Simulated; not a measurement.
Cartesian coordinates in Å:
```
C -1.476 -0.170 1.266
C -0.249 0.497 0.659
B 0.382 -0.198 -0.612
C 1.709 0.320 -1.271
O -0.202 -1.294 -1.174
H -2.303 -0.224 0.549
H -1.853 0.372 2.136
H -1.258 -1.190 1.599
H -0.483 1.534 0.380
H 0.541 0.601 1.415
H 1.847 -0.050 -2.289
H 2.562 -0.034 -0.678
H 1.777 1.411 -1.274
H -0.993 -1.575 -0.706
```

Total charge 0; spin multiplicity 1.

Problem. List the CAM-B3LYP/def2-TZVPP orbital energies in eV. (An estimate is asked.)

Solution. Computed: Occupied: -522.71, -278.66, -278.13, -277.67, -185.61, -30.03, -22.92, -21.00, -18.99, -16.84, -14.40, -14.10, -12.88, -12.61, -12.31, -11.83, -11.38, -11.16, -11.13, -9.59. Lowest empty: 1.41, 1.85, 2.26, 2.97, 3.14, 3.74, 3.98, 4.34.
